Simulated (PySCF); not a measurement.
Mo(NH)2(OMe)(SH) (CH₆MoN₂OS), SMILES C[O][Mo](=[NH])(=[NH])[SH], multiplicity 1.

The structure is a stationary point at PBE0-D3(BJ)/def2-SVP. The multiplicity is an assumed one; other spin states were not compared. The def2 effective core potentials stand for the cores of Mo; spin–orbit coupling is left out. The values are those of a single conformer.

Two levels are set side by side: PBE/def2-TZVP (PySCF) and HF/def2-TZVP (PySCF). Same geometry, gas phase. Differences are taken from unrounded values.

```tsv
quantity	HF	PBE	PBE minus HF
orbital gap (eV)	11.63	3.62	-8.00
highest occupied level (eV)	-9.86	-5.96	3.90
lowest empty level (eV)	1.77	-2.33	-4.10
dipole moment (D)	3.02	2.81	-0.22
mean polarisability (bohr³)	88.4	98.1	9.7
```

PBE's occupied levels lie high since its potential decays too fast outside the molecule; exact exchange lowers them and widens the gap. Loosely held outer electrons make PBE densities more polarisable. Differences between two approximate levels are no errors against the true value.

Rough cost on one machine, each run with all the roots and properties that it gave: HF against PBE about 1/3.
